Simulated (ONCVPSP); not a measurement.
# rhenium (Re): what ONCVPSP 4.0.1 does with a changed input

Command:

```bash
oncvpsp.x < Re.dat > Re.out
```

Input:

```
# ATOM AND REFERENCE CONFIGURATION
# atsym  z   nc   nv     iexc    psfile
  Re 75.00   10    4  -001012      upf
#
#   n    l    f
    1    0    2.00
    2    0    2.00
    2    1    6.00
    3    0    2.00
    3    1    6.00
    3    2   10.00
    4    0    2.00
    4    1    6.00
    4    2   10.00
    4    3   14.00
    5    0    2.00
    5    1    6.00
    5    2    5.00
    6    0    2.00
#
# PSEUDOPOTENTIAL AND OPTIMIZATION
# lmax
    2
#
#   l,   rc,      ep,       ncon, nbas, qcut
    0    1.75    0.00    5    8    5.60
    1    1.95    0.00    4    8    8.00
    2    2.30    0.00    4    9    7.40
#
# LOCAL POTENTIAL
# lloc, lpopt,  rc(5),   dvloc0
    4    6    1.15    1.00
#
# VANDERBILT-KLEINMAN-BYLANDER PROJECTORs
# l, nproj, debl
    0    2    3.80
    1    1    3.80
    2    1    3.30
#
# MODEL CORE CHARGE
# icmod, fcfact, rcfact
    1    0.30    0.00
#
# LOG DERIVATIVE ANALYSIS
# epsh1, epsh2, depsh
   -5.00    5.00    0.04
#
# OUTPUT GRID
# rlmax, drl
    6.00    0.01
#
# TEST CONFIGURATIONS
# ncnf
    4
# nvcnf
#   n    l    f
    4
    5    0    2.00
    5    1    6.00
    5    2    5.00
    6    0    1.00
#
    4
    5    0    2.00
    5    1    6.00
    5    2    5.00
    6    0    0.00
#
    4
    5    0    2.00
    5    1    6.00
    5    2    4.00
    6    0    0.00
#
    4
    5    0    1.00
    5    1    6.00
    5    2    5.00
    6    0    2.00
#
```

This is an input that runs to its end, with one change: lpopt set to 6. The unchanged file is no sound one. Note: no bound ghost flagged; GHOST(+) flagged for s at 125.3 eV.

Q: How does the run end?

A: The program refuses the input: "test_data: must have 1 <= lpopt <= 5".

```
ONCVPSP  (Optimized Norm-Conservinng Vanderbilt PSeudopotential)
scalar-relativistic version 4.0.1

test_data: must have 1 <= lpopt <= 5
ERROR: test_data found   1 ERROR; stopping
```
